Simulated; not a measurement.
Species: Sg13+. Configuration: [Rn] 5f6 6d1 (not the ground configuration). Method: Dirac Kohn-Sham, PBE, spin-unpolarised, spherical densities, finite nucleus; open shells are shared between the two j in proportion to 2j + 1; Fermi nuclear charge, rms radius 5.97 fm (estimated from 0.836 A^(1/3) + 0.57 fm); computed with a radial shooting solver on a logarithmic mesh with Libxc functionals.

Normalised radial functions P(r) = r R(r) (large component), r in bohr:

r           5f7/2    6p3/2    6d3/2
0.001499   0.0000   0.0061   0.0002
0.002309   0.0000   0.0129   0.0006
0.003556   0.0000   0.0267   0.0015
0.005521   0.0000   0.0539   0.0039
0.008505   0.0002   0.1008   0.0104
0.0131     0.0010   0.1704   0.0271
0.02018    0.0046   0.2421   0.0667
0.03108    0.0192   0.2421   0.1466
0.04788    0.0707   0.0597   0.2614
0.07375    0.2157  -0.2629   0.3101
0.1136     0.4980  -0.2794   0.0855
0.175      0.7447   0.2819  -0.3497
0.2695     0.4392   0.3497  -0.2681
0.4151    -0.5789  -0.5532   0.4793
0.6446    -1.2969  -0.2018   0.3317
0.9929    -0.9014   1.0616  -0.8209
1.529     -0.2431   0.7822  -0.9207
2.356     -0.0183   0.1171  -0.2285
3.629     -0.0002   0.0023  -0.0092

5f7/2: eigenvalue -274.17 eV, 1 radial node at r = 0.332 bohr, <r> = 0.751 bohr, 90 % of the charge inside 1.11 bohr. 6p3/2: eigenvalue -242.23 eV, 4 radial nodes at r = 0.0521, 0.145, 0.322, 0.686 bohr, <r> = 1.17 bohr, 90 % of the charge inside 1.63 bohr. 6d3/2: eigenvalue -192.92 eV, 3 radial nodes at r = 0.124, 0.318, 0.734 bohr, <r> = 1.31 bohr, 90 % of the charge inside 1.84 bohr.

Time and hardware: the run behind this needed 0.16 s (wall time) on one thread (processor not recorded).
